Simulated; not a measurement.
Reactions of `C=N[SiH2][AlH][SiH3]`.

Gas-phase electronic energies from the program, PBE0-D4/def2-TZVP geometries. CBS: MP2 limit from def2 TZ/QZ plus the TZ coupled-cluster correction, frozen cores. This one scheme is used for every species. def2 core potentials past Kr. For Ge, Sn outer-core shells are correlated without core-valence functions, which leaves a few kJ/mol of doubt a bond. Scalar relativity is left out up to krypton. One conformer a species, not always the lowest. Close contacts that the SMILES don't draw, and that count in the energies: H···Al 1.82 Å in `[AlH2][SiH2][O][AlH][SiH3]`.

Question: Order these by ΔE at CCSD(T)/CBS, lowest first. (An estimate is asked.)
A. `C=N[SiH2][AlH][SiH3]` + `[SiH3][NH][GeH3]` → `C=N[SiH2]N[SiH3]` + `[SiH3][AlH][GeH3]`
B. `C=N[SiH2][AlH][SiH3]` + `C#CB(F)F` → `C#C[SiH2][AlH][SiH3]` + `C=NB(F)F`
C. `C=N[SiH2][AlH][SiH3]` + `[NH2][SnH3]` → `[SiH3][AlH][SnH3]` + `C=N[SiH2]N`
D. `C=N[SiH2][AlH][SiH3]` + `CO[SiH2][AlH2]` → `[AlH2][SiH2][O][AlH][SiH3]` + `C=N[SiH2]C`
E. `C=N[SiH2][AlH][SiH3]` + `CCl` → `C=N[SiH2]C` + `[SiH3][AlH][Cl]`
F. `C=N[SiH2][AlH][SiH3]` + `B1CN1` → `C=N[SiH2]N1BC1` + `[AlH2][SiH3]`

Answer: D (-315.2 kJ/mol), E (-241.9 kJ/mol), C (-115.5 kJ/mol), A (-91.3 kJ/mol), F (-79.0 kJ/mol), B (-42.6 kJ/mol).

Largest T1 diagnostic: 0.015, for `C#C[SiH2][AlH][SiH3]`.

Wall times of runs on species here (5 to 13 atoms): PBE0-D4/def2-TZVP relaxation (18 runs), 5.5 s to 4 min each; PBE0-D4/def2-TZVP vibrational analysis (16 runs), 16 s to 7.1 min each. They ran on 2 to 4 threads of various Arm Neoverse and Intel Xeon processors (where recorded). Some hosts were shared, so the times are rough. The program was a development build.
